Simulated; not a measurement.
`C/[C]([GeH3])=C\F` → `C/C=C\F` + `[GeH2]`  (germylene formation by 1,1-elimination)

Computed with an electronic-structure code on PBE0-D4/def2-TZVP structures; ΔE is electronic, products minus reactants. CBS: MP2 limit from def2 TZ/QZ plus the TZ coupled-cluster correction, frozen cores. Double bonds are as drawn, so ΔE can hold a change between cis and trans. Functionals use def2-TZVPP. B3LYP here is the variant with VWN-RPA as its local correlation; programs differ in this. For Ge outer-core shells are correlated without core-valence functions, which leaves a few kJ/mol of doubt a bond. Scalar relativity is left out up to krypton.

```json
{"level": "PBE-D4", "ΔE (kJ/mol)": "157.2", "difference from CCSD(T)/CBS": "-5.7"}
{"level": "PBE0-D4", "ΔE (kJ/mol)": "165.4", "difference from CCSD(T)/CBS": "2.5"}
{"level": "B3LYP-D4", "ΔE (kJ/mol)": "141.7", "difference from CCSD(T)/CBS": "-21.2"}
{"level": "ωB97M-V", "ΔE (kJ/mol)": "150.6", "difference from CCSD(T)/CBS": "-12.3"}
{"level": "B2PLYP", "ΔE (kJ/mol)": "149.2", "difference from CCSD(T)/CBS": "-13.7"}
{"level": "r2SCAN", "ΔE (kJ/mol)": "169.7", "difference from CCSD(T)/CBS": "6.8"}
{"level": "PBE0", "ΔE (kJ/mol)": "157.2", "difference from CCSD(T)/CBS": "-5.7"}
{"level": "B3LYP", "ΔE (kJ/mol)": "126.6", "difference from CCSD(T)/CBS": "-36.3"}
{"level": "MP2/def2-TZVPP", "ΔE (kJ/mol)": "186.6", "difference from CCSD(T)/CBS": "23.7"}
{"level": "SCS-MP2/def2-TZVPP", "ΔE (kJ/mol)": "169.5", "difference from CCSD(T)/CBS": "6.6"}
{"level": "CCSD/def2-TZVPP", "ΔE (kJ/mol)": "160.3", "difference from CCSD(T)/CBS": "-2.6"}
{"level": "CCSD(T)/def2-TZVPP", "ΔE (kJ/mol)": "167.5", "difference from CCSD(T)/CBS": "4.6"}
{"level": "MP2/def2-QZVPP", "ΔE (kJ/mol)": "183.5", "difference from CCSD(T)/CBS": "20.6"}
{"level": "SCS-MP2/def2-QZVPP", "ΔE (kJ/mol)": "167.1", "difference from CCSD(T)/CBS": "4.2"}
{"level": "HF/CBS(def2)", "ΔE (kJ/mol)": "122.8", "difference from CCSD(T)/CBS": "-40.1"}
{"level": "MP2/CBS(def2)", "ΔE (kJ/mol)": "182.0", "difference from CCSD(T)/CBS": "19.1"}
{"level": "CCSD(T)/CBS", "ΔE (kJ/mol)": "162.9", "difference from CCSD(T)/CBS": "0"}
```

Largest T1 diagnostic among the species: 0.012.

The D4 term adds +15.0 kJ/mol with B3LYP and +8.2 kJ/mol with PBE0; it sums over pairs of atoms, weighted by their polarisabilities, and B3LYP, whose exchange is more repulsive, gets the larger term. From PBE to PBE0 (25 % exact exchange), in def2-TZVPP and without D4, ΔE moves by +9.3 kJ/mol. In def2-TZVPP, CCSD(T) changes the Hartree–Fock value by +43.0 kJ/mol (the triples alone add +7.2 kJ/mol) and MP2 changes it by +62.1 kJ/mol.

CCSD(T)/CBS has its own doubt, a few kJ/mol and more with outer-core shells, so smaller differences from it don't rank the levels.

Wall times of runs on species here (3 to 12 atoms): B97M-V/def2-TZVPP single point, 1.7 s on 2 threads; PBE0-D4/def2-TZVPP single point (3 runs), 0.55 to 4 s each on 2 to 4 threads; B3LYP-D4/def2-TZVPP single point (3 runs), 0.7 to 6.5 s each on 2 to 4 threads; CCSD(T)/def2-QZVPP single point, 6.5 s on 2 threads; PBE0-D4/def2-TZVP relaxation (3 runs), 2.7 to 83 s each on 2 to 4 threads; CCSD(T)/def2-TZVPP single point (3 runs), 1.2 s to 6.5 min each on 2 to 4 threads. The processor was Arm Neoverse V1 (where recorded). Some hosts were shared, and the program was a development build.
